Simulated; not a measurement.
Values are calculated unless marked as measured or tabulated.
Exchange energies: the exact (Fock) value of the Kohn-Sham orbitals and density-functional approximations, as 100 (|E| - |E exact|)/|E exact|, negative where the magnitude is too small. Species: Ru3+ [Kr] 4d5; U39+ [Kr] 4d10 4f7; Cn [Rn] 5f14 6d10 7s2. Level of theory: non-relativistic Kohn-Sham, exchange-only B88, spin-polarised, spherical densities, point nucleus (a radial shooting solver on a logarithmic mesh with Libxc functionals). Every spin shell is full or empty, so the densities are truly spherical. Functionals are evaluated on that one density, not self-consistently.

functional           Ru3+      U39+        Cn
exact (hartree)  -128.318  -374.205  -595.205
LDA                 -5.17     -4.18     -3.28
revPBE              -0.30     -0.37     -0.29
RPBE                -0.24     -0.33     -0.26
OPTX                +1.07     +1.79     +2.25
WC                  -0.95     -0.83     -0.56
B86b                -0.02     -0.15     -0.05
G96                 +0.31     +0.34     +0.45
EV93                -0.22     -0.46     -0.61
TPSS                -0.25     -0.54     -0.52
r2SCAN              -0.09     -0.29     -0.27
Tao-Mo              -0.79     -0.95     -0.84
TASK                -2.31     -1.79     -1.62
MVS                 +0.04     -0.04     0.00

Run times: 3 timed runs behind this took 0.13 to 0.24 s of wall time each, on one thread (processor not recorded).
